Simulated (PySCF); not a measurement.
CN, charge +1, singlet, at a GFN2-xTB geometry (a state made from the parent by changing its charge). Base run: M062X/cc-pVDZ in PySCF.

The PySCF input:
```python
from pyscf import gto, scf, dft, solvent

mol = gto.M(
    atom='''
C    -0.00000000   -0.00000000   -0.59337256
N     0.00000000    0.00000000    0.50860505
''',
    basis='cc-pvdz',
    charge=1,
    verbose=4,
)

mf = dft.RKS(mol)
mf.xc = 'm062x'
mf.kernel()
```

Base: HOMO-LUMO gap (eV) 5.95.

A changed run: ΔE vs base (kJ/mol) -228.3; HOMO-LUMO gap (eV) 5.99.

Question: Name the change that produced these shifts.
(A) model = COSMO; solvent = chloroform
(B) model = IEF-PCM; solvent = chloroform; vdw_scale = 1.1
(C) model = IEF-PCM; solvent = dimethylsulfoxide
(D) model = IEF-PCM; solvent = dichloromethane
(E) model = IEF-PCM; solvent = n-hexane

Answer: A, model = COSMO; solvent = chloroform

The base is the gas phase, so ΔE is the electrostatic part of solvation at a fixed geometry, without cavity and dispersion terms.
